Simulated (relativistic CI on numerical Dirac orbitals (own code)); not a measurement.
**Fr LIV: sensitivity of the levels to the model**

Base calculation: Dirac-Coulomb-Breit CI, orbitals from a KLI potential per configuration, QED by a radiative potential, unscaled Slater integrals.

Configuration list (outside the closed core [Ar] 3d10): 4s2 4p4, 4s 4p5, 4s2 4p3 4d, 4p6, 4s2 4p3 4f, 4s 4p4 4d, 4s 4p4 4f, 4s2 4p2 4d 4f, 4p5 4d, 4s 4p3 4d2, 4p5 4f, 4p4 4d2, 4p3 4d3, 4p3 4d2 4f. Double excitations out of closed p, d and f shells are left out; levels of such configurations are missing from the list, as are those of other unlisted configurations, and high levels can miss mixing partners.

Variants: (1) non-relativistic limit. Shifts of the energy above 4s2 4p4 3P_2, in eV, for the lowest level and the first level of each name with at least 55 % of one term (blank where a level changes its place among those of its configuration and J or its character, or is not in the variant):

| Level | Base | Δ(1) |
| --- | --- | --- |
| 4s2 4p4 3P_2 | 0.000 | 0.000 |
| 4s2 4p4 1S_0 | 12.811 |  |
| 4s2 4p3 4d 3P°_0 | 202.585 |  |
| 4s2 4p4 3P_1 | 223.304 | -223.304 |
| 4s2 4p4 1D_2 | 228.984 | -220.471 |
| 4s 4p5 3P°_2 | 360.105 | -251.591 |
| 4s2 4p4 3P_0 | 457.294 |  |
| 4s2 4p3 4d 3G°_5 | 472.937 | -282.215 |
| 4s2 4p3 4f 3D_1 | 490.990 |  |
| 4s 4p4 4d 3D_1 | 578.200 |  |
| 4s 4p4 4d 3P_0 | 582.721 |  |
| 4s 4p5 3P°_0 | 586.204 | -477.690 |
| 4s 4p4 4d 5F_5 | 601.537 | -312.590 |

At this charge energies of transitions that change n are usually good to better than 1 %, and those within a shell (Δn = 0) to a few per cent.

Ionisation energy from the two ground configurations alone: base 3188.88 eV. The NIST ASD value (theoretical) is 3190 eV.

LS names give the leading component of a level, which can be under half, so a name can repeat, a term be missing and a line seem to break the LS rules.

Run times: of two timed runs behind this, the shorter took 3.2 s of wall time and the longer 4.3 s, on one thread of Arm Neoverse N1. The hosts were shared with other jobs, which can slow a run.
